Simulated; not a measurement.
Isomers of CH4OSn, B3LYP-D3(BJ)/def2-TZVP minima; one conformer of each, the lowest of an xTB search, which can miss the lowest at this level.

A: C[O][SnH]

B: [CH3][Sn][OH]

Codes used: the program. Each number belongs to the level named beside it. In def2 rows elements past Kr take small-core potentials, without spin–orbit coupling.

Problem. Rank these by electronic energy (lowest first), as revPBE/def2-TZVPP gives it.

Solution. B (0.000 eV), A (0.867 eV)
